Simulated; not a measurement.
Start from `OBC(F)Cl` and change one atom or group to get `BC(F)Cl`.

PBE0-D4/def2-TZVP geometries, multiplicity 1. Each molecule was computed in one conformer, which needn't be the lowest. `BC(F)Cl` holds a close contact that its SMILES doesn't draw: Cl···B 2.15 Å.

```json
{"property": "HOMO–LUMO gap (B3LYP/def2-TZVPP) / eV", "`OBC(F)Cl`": "7.18"}
{"property": "HOMO–LUMO gap (PBE/def2-TZVPP) / eV", "`OBC(F)Cl`": "5.16"}
{"property": "LUMO energy (PBE/def2-TZVPP) / eV", "`OBC(F)Cl`": "-1.90"}
{"property": "LUMO energy (ωB97M-V/def2-TZVPP) / eV", "`OBC(F)Cl`": "1.13"}
{"property": "size of the dipole moment (ωB97M-V/def2-TZVPP) / D", "`OBC(F)Cl`": "1.19"}
{"property": "HOMO energy (PBE0/def2-TZVPP) / eV", "`OBC(F)Cl`": "-8.53"}
```

What does the change do to each property? (Best estimate.)

The calculation gave: 
```tsv
property	`BC(F)Cl`	shift
HOMO–LUMO gap (B3LYP/def2-TZVPP) / eV	7.77	0.59
HOMO–LUMO gap (PBE/def2-TZVPP) / eV	5.75	0.59
LUMO energy (PBE/def2-TZVPP) / eV	-1.88	0.02
LUMO energy (ωB97M-V/def2-TZVPP) / eV	1.09	-0.04
size of the dipole moment (ωB97M-V/def2-TZVPP) / D	1.31	0.12
HOMO energy (PBE0/def2-TZVPP) / eV	-9.11	-0.58
```

With PBE0 the HOMO falls by 0.58 eV and the LUMO rises by 0.05 eV, so the gap widens by about 0.63 eV. PBE moves the HOMO by -0.57 eV and ωB97M-V by -0.57 eV. The zero-point energy changes by -19.4 kJ/mol with -3 modes. Dipoles are sizes alone; their direction can turn.

B3LYP here is the variant with VWN-RPA as its local correlation; programs differ in this.

Positive LUMOs are unbound, so they and the gaps depend on the basis.

Wall-clock times of runs on species here (7 to 8 atoms): PBE0-D4/def2-TZVPP single point (2 runs), 2.3 to 3.6 s each; B97M-V/def2-TZVPP single point (2 runs), 9 to 12 s each; wB97M-V/def2-TZVPP single point (2 runs), 8.5 to 14 s each; PBE0-D4/def2-TZVP relaxation (2 runs), 24 to 39 s each; PBE0-D4/def2-TZVP vibrational analysis (2 runs), 77 s to 2.3 min each. They ran on 2 threads of Arm Neoverse V1. The hosts were shared, so the times are rough. The program was a development build.
